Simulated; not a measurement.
What each rung costs, and what it gives

The pair of NH$_{4}$⁺ (SMILES [NH4+], atoms 1–5) and C$_{6}$H$_{6}$ (SMILES c1ccccc1, atoms 6–17), both closed shells, in one local arrangement (a lower one may exist), relaxed at PBE0-D4/def2-TZVP:

```json
{"atom": "N1", "x (Å)": "-0.2671", "y (Å)": "0.0038", "z (Å)": "-2.0494"}
{"atom": "H2", "x (Å)": "-0.3590", "y (Å)": "-0.8412", "z (Å)": "-2.6119"}
{"atom": "H3", "x (Å)": "-1.1307", "y (Å)": "0.1768", "z (Å)": "-1.5279"}
{"atom": "H4", "x (Å)": "-0.0515", "y (Å)": "0.8006", "z (Å)": "-2.6472"}
{"atom": "H5", "x (Å)": "0.4720", "y (Å)": "-0.1191", "z (Å)": "-1.3286"}
{"atom": "C6", "x (Å)": "1.4604", "y (Å)": "0.2530", "z (Å)": "0.6166"}
{"atom": "C7", "x (Å)": "0.9997", "y (Å)": "-1.0609", "z (Å)": "0.6811"}
{"atom": "C8", "x (Å)": "-0.3519", "y (Å)": "-1.3142", "z (Å)": "0.8962"}
{"atom": "C9", "x (Å)": "-1.2415", "y (Å)": "-0.2559", "z (Å)": "1.0465"}
{"atom": "C10", "x (Å)": "-0.7818", "y (Å)": "1.0567", "z (Å)": "0.9821"}
{"atom": "C11", "x (Å)": "0.5681", "y (Å)": "1.3116", "z (Å)": "0.7683"}
{"atom": "H12", "x (Å)": "2.5181", "y (Å)": "0.4500", "z (Å)": "0.4815"}
{"atom": "H13", "x (Å)": "1.6992", "y (Å)": "-1.8846", "z (Å)": "0.5935"}
{"atom": "H14", "x (Å)": "-0.7053", "y (Å)": "-2.3359", "z (Å)": "0.9752"}
{"atom": "H15", "x (Å)": "-2.2887", "y (Å)": "-0.4538", "z (Å)": "1.2466"}
{"atom": "H16", "x (Å)": "-1.4712", "y (Å)": "1.8802", "z (Å)": "1.1305"}
{"atom": "H17", "x (Å)": "0.9313", "y (Å)": "2.3328", "z (Å)": "0.7471"}
```

Interaction energies are counterpoise-corrected; the time is that of the whole pair.

Basis: as named in each row; cores frozen in the correlated methods. B3LYP uses VWN-RPA correlation. Extrapolation: Hartree–Fock as exp(−7.88 √X), correlation as X^−2.97.

Times are rough, for one single point on 2 threads of a shared host (AMD EPYC 7R13), with one NVIDIA H100 (or a share of it) where marked.

The estimate by CCSD(T) at an estimated basis limit (MP2 extrapolated from triple and quadruple zeta, plus CCSD(T) − MP2 in triple zeta) is -19.30 kcal/mol.

```json
{"method": "HF", "basis": "STO-3G", "time (s)": "under 1", "interaction energy (kcal/mol)": "-6.20", "method less estimate": "13.10"}
{"method": "PBE-D4", "basis": "STO-3G", "time (s)": "2", "interaction energy (kcal/mol)": "-14.97", "method less estimate": "4.33"}
{"method": "SPW92", "basis": "def2-SVP", "time (s)": "2", "interaction energy (kcal/mol)": "-22.23", "method less estimate": "-2.93"}
{"method": "B3LYP-D4", "basis": "6-31G", "time (s)": "3", "interaction energy (kcal/mol)": "-18.90", "method less estimate": "0.40"}
{"method": "PBE-D4", "basis": "def2-SVP", "time (s)": "3", "interaction energy (kcal/mol)": "-18.81", "method less estimate": "0.49"}
{"method": "BLYP-D4", "basis": "def2-TZVPPD", "time (s)": "4 (H100)", "interaction energy (kcal/mol)": "-18.59", "method less estimate": "0.71"}
{"method": "PBE-D4", "basis": "def2-TZVPPD", "time (s)": "4 (H100)", "interaction energy (kcal/mol)": "-19.90", "method less estimate": "-0.60"}
{"method": "CCSD(T)", "basis": "def2-SVP", "time (s)": "4 (H100)", "interaction energy (kcal/mol)": "-14.38", "method less estimate": "4.92"}
{"method": "PBE0-D4", "basis": "def2-TZVPPD", "time (s)": "4 (H100)", "interaction energy (kcal/mol)": "-20.26", "method less estimate": "-0.96"}
{"method": "revPBE-D4", "basis": "def2-TZVPPD", "time (s)": "4 (H100)", "interaction energy (kcal/mol)": "-19.22", "method less estimate": "0.08"}
{"method": "PBE0-D4", "basis": "def2-SVP", "time (s)": "4", "interaction energy (kcal/mol)": "-18.90", "method less estimate": "0.40"}
{"method": "HSE06-D4", "basis": "def2-TZVPPD", "time (s)": "4 (H100)", "interaction energy (kcal/mol)": "-20.15", "method less estimate": "-0.85"}
{"method": "r2SCAN-D4", "basis": "def2-TZVPPD", "time (s)": "5 (H100)", "interaction energy (kcal/mol)": "-19.72", "method less estimate": "-0.41"}
{"method": "B3LYP-D4", "basis": "def2-TZVPPD", "time (s)": "6 (H100)", "interaction energy (kcal/mol)": "-19.11", "method less estimate": "0.20"}
{"method": "B97M-V", "basis": "def2-TZVPPD", "time (s)": "6 (H100)", "interaction energy (kcal/mol)": "-18.70", "method less estimate": "0.60"}
{"method": "B2PLYP", "basis": "def2-TZVPPD", "time (s)": "6 (H100)", "interaction energy (kcal/mol)": "-17.40", "method less estimate": "1.90"}
{"method": "wB97X-V", "basis": "def2-TZVPPD", "time (s)": "8 (H100)", "interaction energy (kcal/mol)": "-19.47", "method less estimate": "-0.17"}
{"method": "wB97M-V", "basis": "def2-TZVPPD", "time (s)": "8 (H100)", "interaction energy (kcal/mol)": "-19.86", "method less estimate": "-0.56"}
{"method": "MP2", "basis": "def2-QZVPPD", "time (s)": "10 (H100)", "interaction energy (kcal/mol)": "-20.04", "method less estimate": "-0.74"}
{"method": "wB97M-V", "basis": "def2-SVP", "time (s)": "13", "interaction energy (kcal/mol)": "-18.42", "method less estimate": "0.88"}
{"method": "CCSD(T)", "basis": "def2-TZVPPD", "time (s)": "46 (H100)", "interaction energy (kcal/mol)": "-18.53", "method less estimate": "0.78"}
```

The T1 diagnostic stays at or below 0.011. The restricted Hartree–Fock reference is unstable towards an unrestricted one at one or more of these structures.
